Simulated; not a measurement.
Reactions of C2H7GaOSi, SMILES `C[C](=O)[GaH][SiH3]`.

Computed with an electronic-structure code on PBE0-D4/def2-TZVP structures; ΔE is electronic, products minus reactants. CCSD(T)/CBS adds triple-zeta CCSD(T) − MP2 to the extrapolated MP2 energy (def2 sets, frozen cores). This one scheme is used for every species. DFT in def2-TZVPP. def2 core potentials past Kr. For Ga, In, Sb outer-core shells are correlated without core-valence functions, which leaves a few kJ/mol of doubt a bond. Scalar relativity is left out up to krypton. One conformer a species, not always the lowest.

| reaction | PBE0-D4 (kcal/mol) |
| --- | --- |
| `C[C](=O)[GaH][SiH3]` + `BC(=C)C` → `[BH2][GaH][SiH3]` + `C=C(C)C(C)=O` | 1.9 |
| `C[C](=O)[GaH][SiH3]` + H₂ → `[SiH3][GaH2]` + acetaldehyde | -7.8 |
| `C[C](=O)[GaH][SiH3]` + `[OH][SbH2]` → `[SiH3][GaH][O][SbH2]` + acetaldehyde | -22.1 |
| `C[C](=O)[GaH][SiH3]` + Cl₂ → `[SiH3][GaH][Cl]` + `CC(=O)Cl` | -75.5 |
| `C[C](=O)[GaH][SiH3]` + `[CH2]1[AlH][SiH2]1` → `[SiH3][SiH]1[CH2][AlH]1` + `C[C](=O)[GaH2]` | 1.1 |
| `C[C](=O)[GaH][SiH3]` + H₂ → `O=[CH][GaH][SiH3]` + CH₄ | -5.9 |
| `C[C](=O)[GaH][SiH3]` + `[OH][GaH][OH]` → `C[O][GaH][OH]` + `O=[CH][GaH][SiH3]` | 24.9 |
| `C[C](=O)[GaH][SiH3]` + propene → `C=C(C)C(C)=O` + `[SiH3][GaH2]` | -4.6 |
| `C[C](=O)[GaH][SiH3]` + `[CH3][InH][SH]` → `[CH3][InH][S][SiH3]` + `C[C](=O)[GaH2]` | -8.1 |
| `C[C](=O)[GaH][SiH3]` + `B[SiH](O)[SiH3]` → `B[SiH]([SiH3])O[SiH3]` + `C[C](=O)[GaH2]` | -15.8 |

(1) Give the CCSD(T)/CBS values in the same order. (Estimate.)

Largest T1 diagnostic: 0.017, for `C[C](=O)[GaH][SiH3]`.

Answers

(1) Computed: 2.9, -6.4, -23.6, -73.7, 1.9, -5.9, 25.2, -3.3, -9.7, -19.1 kcal/mol.

Wall-clock times of runs on species here (2 to 14 atoms): PBE0-D4/def2-TZVPP single point (24 runs), 0.05 to 7.5 s each on 2 to 4 threads; PBE0-D4/def2-TZVP vibrational analysis (22 runs), 0.15 s to 4 min each on 2 to 4 threads, plus one NVIDIA H100 GPU for one of the runs. They ran on various AMD EPYC, Arm Neoverse and Intel Xeon processors (where recorded). Some hosts and some GPUs were shared, and the program was a development build.
